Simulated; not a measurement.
Results of a calculation; reference values are marked as such.
Species: Po3+. Configuration: [Xe] 4f14 5d10 6s1 6p(1/2: 2, 3/2: 0) (not the ground configuration). Code: a radial shooting solver on a logarithmic mesh with Libxc functionals. Model: Dirac Kohn-Sham, relativistic LDA (MacDonald-Vosko exchange, VWN5 correlation), spin-unpolarised, spherical densities, finite nucleus; Fermi nuclear charge, rms radius 5.5628 fm.

Unscreened Slater integrals over Kohn-Sham orbitals (hartree). Large and small components are both included. Empty in this configuration: 6p3/2.

integral,value
"F0(6p1/2,6p1/2)",0.40995
"F0(6p1/2,6s1/2)",0.43486
"G1(6p1/2,6s1/2)",0.29576
"F0(6p1/2,5d5/2)",0.49234
"G3(6p1/2,5d5/2)",0.068216
"F0(6p1/2,5d3/2)",0.49483
"G1(6p1/2,5d3/2)",0.073865
"F0(6p1/2,6p3/2)",0.38999
"G2(6p1/2,6p3/2)",0.20806
"F0(6s1/2,6s1/2)",0.46687
"F0(6s1/2,5d5/2)",0.54704
"G2(6s1/2,5d5/2)",0.11540
"F0(6s1/2,5d3/2)",0.55051
"G2(6s1/2,5d3/2)",0.10533
"F0(6s1/2,6p3/2)",0.40996
"G1(6s1/2,6p3/2)",0.24902
"F0(5d5/2,5d5/2)",0.76446
"F2(5d5/2,5d5/2)",0.40206
"F4(5d5/2,5d5/2)",0.27004
"F0(5d5/2,5d3/2)",0.77653
"F2(5d5/2,5d3/2)",0.40802
"G2(5d5/2,5d3/2)",0.40725
"G4(5d5/2,5d3/2)",0.27366
"F0(5d5/2,6p3/2)",0.45450
"F2(5d5/2,6p3/2)",0.15018
"G1(5d5/2,6p3/2)",0.053212
"G3(5d5/2,6p3/2)",0.047812
"F0(5d3/2,5d3/2)",0.78932
"F2(5d3/2,5d3/2)",0.41511
"F0(5d3/2,6p3/2)",0.45650
"F2(5d3/2,6p3/2)",0.14573
"G1(5d3/2,6p3/2)",0.047565
"G3(5d3/2,6p3/2)",0.043948
"F0(6p3/2,6p3/2)",0.37362
"F2(6p3/2,6p3/2)",0.20610

Run time: the run behind this took 0.25 s of wall time on one thread (processor not recorded).
